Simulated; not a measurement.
Gas-phase electronic energies from the program, PBE0-D4/def2-TZVP geometries. CCSD(T)/CBS is the MP2 limit (def2-TZVPP, def2-QZVPP) plus CCSD(T) − MP2 in def2-TZVPP, frozen cores. This one scheme is used for every species. DFT in def2-TZVPP. One conformer a species, not always the lowest.

`CBP` + `C#C` → `C#CBP` + CH₄  (formal exchange of groups at a B–C bond)

```tsv
level	ΔE (kJ/mol)
B97M-V	-66.3
r2SCAN0-D4	-60.3
ωB97M-V	-54.0
PBE0	-59.7
```

**Question.** What does CCSD(T)/CBS give? (Estimate.)

**Answer.** Computed: -54.7 kJ/mol. The listed levels differ from it by -11.6, -5.6, 0.7, -5.0 kJ/mol.

Largest T1 diagnostic among the species: 0.017.

At CCSD(T), def2-SVP lies −3.5 kJ/mol from the extrapolated value and def2-TZVPP −1.1 kJ/mol. Leaving LDA and LC-ωPBE aside and taking each functional with its dispersion term where it has one, the values, not all of them listed here, spread over 14.1 kJ/mol, from BLYP-D4 to ωB97X-V. LDA lies +3.1 kJ/mol from PBE without D4.

CCSD(T)/CBS has its own doubt, a few kJ/mol and more with outer-core shells, so smaller differences from it don't rank the levels.

Wall times of runs on species here (4 to 9 atoms): CCSD(T)/def2-SVP single point (4 runs), 0.2 to 1.9 s each; PBE0-D4/def2-TZVP vibrational analysis (4 runs), 1.7 to 94 s each. They ran on 2 threads of Arm Neoverse V1 or Intel Xeon Platinum 8375C (where recorded). Some hosts were shared, so the times are rough. The program was a development build.
